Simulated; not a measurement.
Values are calculated unless marked as measured or tabulated.
Q: The mean radii <r> (bohr) of the occupied orbitals of an atom or ion are listed with their occupations. Code: a radial shooting solver on a logarithmic mesh with Libxc functionals. Model: scalar-relativistic Kohn-Sham, exchange-only LDA, spin-polarised, spherical densities, point nucleus.

| orbital | occ. | <r> |
|---|---|---|
| 1s up | 1 | 0.01175 |
| 1s down | 1 | 0.01174 |
| 2s up | 1 | 0.04816 |
| 2s down | 1 | 0.04821 |
| 2p up | 2 | 0.04580 |

Name the element and its charge. Open shells, if any, are filled with parallel spins first.

A: Z = 101, mendelevium, charge +95: Md95+ in [He] 2s2 2p2. The 1s radius gives Z: for a bare nucleus <r> = (2 gamma + 1)/(2Z) with gamma = sqrt(1 - (Z/c)^2), 0.01164 bohr for Z = 101, and screening makes it slightly larger (0.01175 here). The occupations add up to 6, and the charge is Z minus that.

Timing: the run behind this took 0.06 s of wall time on one thread (processor not recorded).
